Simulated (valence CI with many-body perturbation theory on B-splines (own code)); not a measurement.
The numbers below are computed, except where a source is named.
# Rn LXXX: magnetic and hyperfine properties of the levels

Level of theory: valence CI with perturbative core correlation (CI+MBPT): five valence electrons over a frozen Dirac-Fock core [He], a basis of 11 s, 11 p, 10 d, 8 f, 5 g, 2 h functions for each j, with the one-electron correlation potential Σ1 (screened to all orders), the two-electron term Σ2, the three-electron term Σ3, Breit, model QED; selected single and double excitations, second order for the rest, scaled by the run's own slope (own B-spline code, finite nucleus).

The last digits are not significant, and no measured levels were compared; by estimate large intervals hold to a few tenths of a per cent, small ones and those within an open d or f shell to about a per cent. Among the levels kept, up to 7900 cm⁻¹ of a level comes from second order outside the variational space, and about a tenth of that is noise between levels of different J, which matters for small intervals.

A/g_I is the dipole constant over the nuclear g factor μ/I (μ in nuclear magnetons, uniformly magnetised nucleus), B/Q the quadrupole constant per barn. Both hold the static response of the core; the bare values leave it out. Large factors of s and p1/2 electrons are usually good to 5 to 10 %; those of open d and f shells near neutrality can be off by tens of per cent, and small factors of p3/2, d and f electrons come from cancelling terms and can be off by a factor of two or in sign, in half-filled shells by more. B is blank for J = 1/2, where it vanishes, and for nearly pure S terms. Energies count from the lowest level.

Levels are named by their leading jj configuration (3d3/2^4 stands for four electrons in 3d with j = 3/2), which in mixed levels can hold well under half, so a name can repeat and another be missing. Letters in brackets count levels of one name in rising energy.

```csv
Level,E (eV),g,A/g_I (MHz),A/g_I bare,B/Q (MHz/b),B/Q bare
(2s^2 2p1/2^2 2p3/2) J=3/2,0,1.293,1350000,1380000,2720000,2730000
(2s^2 2p1/2 2p3/2^2) J=3/2,2833,1.422,-1600000,-1560000,96500,96600
(2s^2 2p1/2 2p3/2^2) J=5/2,2856,1.147,4330000,4340000,-6550,-6560
(2s^2 2p1/2 2p3/2^2) J=1/2,2924,0.594,1.62e+07,1.61e+07,,
(2s 2p1/2^2 2p3/2^2) J=5/2,3277,1.422,1.06e+07,1.05e+07,230000,230000
(2s 2p1/2^2 2p3/2^2) J=1/2,3409,1.957,4.77e+07,4.72e+07,,
(2s 2p1/2^2 2p3/2^2) J=3/2,3411,1.156,-7930000,-7790000,-195000,-195000
(2s^2 2p3/2^3) J=3/2,5767,1.277,1380000,1410000,-2830000,-2830000
(2s 2p1/2 2p3/2^3) J=3/2 [a],6147,1.580,1.07e+07,1.06e+07,-2160000,-2170000
(2s 2p1/2 2p3/2^3) J=5/2,6191,1.269,1.36e+07,1.36e+07,-3000000,-3010000
(2s 2p1/2 2p3/2^3) J=1/2,6278,1.320,-1.91e+07,-1.88e+07,,
(2s 2p1/2 2p3/2^3) J=3/2 [b],6283,0.983,151000,225000,-974000,-976000
(2p1/2^2 2p3/2^3) J=3/2,6773,1.285,1300000,1360000,-2760000,-2760000
(2s 2p3/2^4) J=1/2,9137,1.889,4.80e+07,4.75e+07,,
(2p1/2 2p3/2^4) J=1/2,9645,0.594,1.63e+07,1.62e+07,,
(2s^2 2p1/2^2 3s) J=1/2,11864,1.978,1.37e+07,1.36e+07,,
(2s^2 2p1/2^2 3p1/2) J=1/2,11999,0.636,4860000,4850000,,
(2s^2 2p1/2^2 3p3/2) J=3/2,12852,1.314,404000,415000,848000,849000
(2s^2 2p1/2^2 3d3/2) J=3/2,12959,0.777,235000,235000,153000,153000
(2s^2 2p1/2^2 3d5/2) J=5/2,13176,1.181,81800,81800,153000,154000
(2s^2 2p1/2 2p3/2 3s) J=3/2 [a],14722,1.641,2440000,2440000,1770000,1780000
(2s^2 2p1/2 2p3/2 3s) J=1/2,14735,1.282,-7730000,-7630000,,
(2s^2 2p1/2 2p3/2 3s) J=5/2,14742,1.288,6840000,6830000,2690000,2700000
(2s^2 2p1/2 2p3/2 3s) J=3/2 [b],14750,0.932,3960000,3990000,1550000,1560000
(2s^2 2p1/2 2p3/2 3p1/2) J=1/2,14855,1.722,-4770000,-4700000,,
(2s^2 2p1/2 2p3/2 3p1/2) J=3/2 [a],14861,1.110,3120000,3130000,549000,550000
(2s^2 2p1/2 2p3/2 3p1/2) J=5/2,14873,1.023,5070000,5070000,2680000,2690000
(2s^2 2p1/2 2p3/2 3p1/2) J=3/2 [b],14931,1.285,2110000,2130000,2730000,2730000
(2s 2p1/2^2 2p3/2 3s) J=5/2,15117,1.565,1.31e+07,1.30e+07,2750000,2750000
(2s 2p1/2^2 2p3/2 3s) J=3/2 [a],15154,1.397,1.47e+07,1.46e+07,1480000,1480000
(2s 2p1/2^2 2p3/2 3s) J=1/2,15236,0.820,-1.83e+07,-1.80e+07,,
(2s 2p1/2^2 2p3/2 3s) J=3/2 [b],15249,1.361,-4150000,-4050000,1970000,1970000
(2s 2p1/2^2 2p3/2 3p1/2) J=5/2,15264,1.301,1.13e+07,1.13e+07,2710000,2710000
(2s 2p1/2^2 2p3/2 3p1/2) J=3/2 [a],15264,1.629,1.47e+07,1.46e+07,1900000,1900000
(2s 2p1/2^2 2p3/2 3p1/2) J=1/2,15371,1.258,-1.53e+07,-1.51e+07,,
(2s 2p1/2^2 2p3/2 3p1/2) J=3/2 [b],15372,0.952,-5330000,-5220000,1520000,1520000
(2s^2 2p1/2 2p3/2 3p3/2) J=5/2 [a],15696,1.397,-1230000,-1200000,2930000,2940000
(2s^2 2p1/2 2p3/2 3p3/2) J=1/2 [a],15701,1.546,-4290000,-4250000,,
(2s^2 2p1/2 2p3/2 3p3/2) J=3/2 [a],15706,1.096,5360000,5360000,-1720000,-1720000
(2s^2 2p1/2 2p3/2 3p3/2) J=7/2,15712,1.201,3090000,3100000,3560000,3570000
```

A run of the calculation behind this took 2.1 min on one thread of Arm Neoverse V2. The host was shared with other jobs.
